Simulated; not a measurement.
The numbers below are computed, except where a source is named.
All-electron atom: neutral mendelevium in [Rn] 5f13 7s1 6d1 (not the ground configuration).

Code: a radial shooting solver on a logarithmic mesh with Libxc functionals. Model: scalar-relativistic Kohn-Sham, LDA (Slater exchange, Perdew-Wang correlation), spin-polarised, spherical densities, point nucleus; open shells are filled with parallel spins first (spin-orbit coupling, left out, can overturn this in heavy ions).

Energy parts (eV):
part                       energy
total                  -969723.89
kinetic                1198781.81
electron-nucleus      -2509783.00
Hartree                 356096.23
exchange-correlation    -14818.92

Orbitals (lengths in bohr, moments of r in powers of bohr; r(90%) holds 90 % of the orbital's charge):
orbital  occ.  eigenvalue (eV)       <r^4>      <r^2>   <1/r>  r(90%)
1s up       1        -146585.8   1.161e-07  0.0001978   148.0  0.0221
1s down     1        -146585.8   1.161e-07  0.0001978   148.0  0.0221
2s up       1        -28440.65  0.00001514   0.002920   34.88  0.0776
2s down     1        -28440.63  0.00001514   0.002920   34.88  0.0776
2p up       3        -22689.78  0.00001548   0.002776   27.26  0.0780
2p down     3        -22689.76  0.00001548   0.002776   27.26  0.0780
3s up       1        -7384.641   0.0005336    0.01878   12.69   0.188
3s down     1        -7384.498   0.0005335    0.01878   12.69   0.188
3p up       3        -5824.177   0.0006946    0.02107   10.60   0.202
3p down     3        -5824.027   0.0006946    0.02107   10.60   0.202
3d up       5        -4675.757   0.0005443    0.01771   9.711   0.190
3d down     5        -4675.631   0.0005443    0.01771   9.711   0.190
4s up       1        -1976.765     0.01031    0.08503   5.562   0.392
4s down     1        -1976.654     0.01031    0.08503   5.562   0.392
4p up       3        -1469.952     0.01522     0.1025   4.737   0.433
4p down     3        -1469.848     0.01522     0.1025   4.737   0.433
4d up       5        -1032.682     0.01864     0.1107   4.271   0.458
4d down     5        -1032.567     0.01864     0.1107   4.271   0.458
4f up       7        -592.9537     0.01869     0.1041   3.932   0.459
4f down     7        -592.7999     0.01868     0.1041   3.932   0.459
5s up       1        -455.7368      0.1652     0.3442   2.584   0.781
5s down     1        -455.3059      0.1651     0.3440   2.585   0.781
5p up       3        -292.3362      0.2856     0.4483   2.180   0.897
5p down     3        -291.8125      0.2854     0.4480   2.181   0.897
5d up       5        -141.7252      0.5493     0.6043   1.831    1.06
5d down     5        -141.1382      0.5489     0.6040   1.832    1.06
6s up       1         -62.4874       4.121      1.683   1.086    1.75
6s down     1         -61.9068       4.113      1.683   1.086    1.75
6p up       3         -25.7110       12.95      2.877  0.8129    2.33
6p down     3         -25.1069       12.69      2.855  0.8150    2.32
5f up       7          -5.7715       6.025      1.513   1.242    1.78
5f down     6          -5.1419       5.786      1.497   1.244    1.77
7s up       1          -4.8198       403.1      15.84  0.3339    5.54
7s down     0          -3.7768       485.9      16.97  0.3276    5.79
6d up       1          -0.9901        1139      21.41  0.3378    7.00
6d down     0          -0.1837        7248      45.21  0.2819    10.6

The highest occupied level is 6d up at -0.990 eV. The configuration is held as typed, so some empty levels lie below it. The density falls to 0.001 e/bohr^3 at r = 4.88 bohr.

Timing: the run behind this took 0.45 s (wall time) on one thread (processor not recorded).
